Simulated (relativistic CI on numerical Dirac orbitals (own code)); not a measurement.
Es⁵⁶⁺: q coefficients and field-shift factors

Calculated at this level of theory: Dirac-Coulomb-Breit CI, orbitals from a KLI potential per configuration, derivatives by finite differences, unscaled Slater integrals, QED left out (own radial code, finite nucleus).

Configuration list (outside the closed core [Ar] 3d10): 4s2 4p6 4d7, 4s2 4p6 4d6 4f, 4s2 4p5 4d8, 4s2 4p4 4d9, 4s 4p6 4d8, 4p6 4d9, 4s2 4p6 4d6 5s, 4s 4p5 4d9. Levels of other configurations are missing.

With x = (α/α₀)² − 1 an excitation energy changes as ω = ω₀ + qx; K = 2q/ω₀ is the relative enhancement. Terms are leading LS components, so labels can repeat. The field-shift factor is F = δν/δ⟨r²⟩ for the transition from the lowest level.

Lowest level 4s2 4p6 4d7 4F_9/2.

```tsv
Level	ω₀ (cm⁻¹)	q (cm⁻¹)	K	F (GHz/fm²)
4s2 4p6 4d7 2P_3/2	56881	4305	0.151	-3.39
4s2 4p6 4d7 2D_5/2	95628	9011	0.188	1.21
4s2 4p6 4d7 4F_7/2	640841	687100	2.14	80.2
4s2 4p6 4d7 4F_9/2	675226	682000	2.02	80.7
4s2 4p6 4d7 4P_3/2	686346	689500	2.01	80.5
4s2 4p6 4d7 4P_5/2	699411	692100	1.98	80.8
4s2 4p6 4d7 2P_1/2	702596	689000	1.96	76.3
4s2 4p6 4d7 2H_11/2	720111	681100	1.89	83
4s2 4p6 4d7 2F_7/2	751727	689000	1.83	81.1
4s2 4p6 4d7 2F_5/2	765620	684000	1.79	81.1
4s2 4p6 4d7 2D_3/2	854428	690600	1.62	83.8
4s2 4p6 4d7 4F_5/2	1315844	1.372e+06	2.09	160
4s2 4p6 4d7 4P_3/2	1335710	1.376e+06	2.06	158
```

At this charge energies of transitions that change n are usually good to better than 1 %, and those within a shell (Δn = 0) to a few per cent.
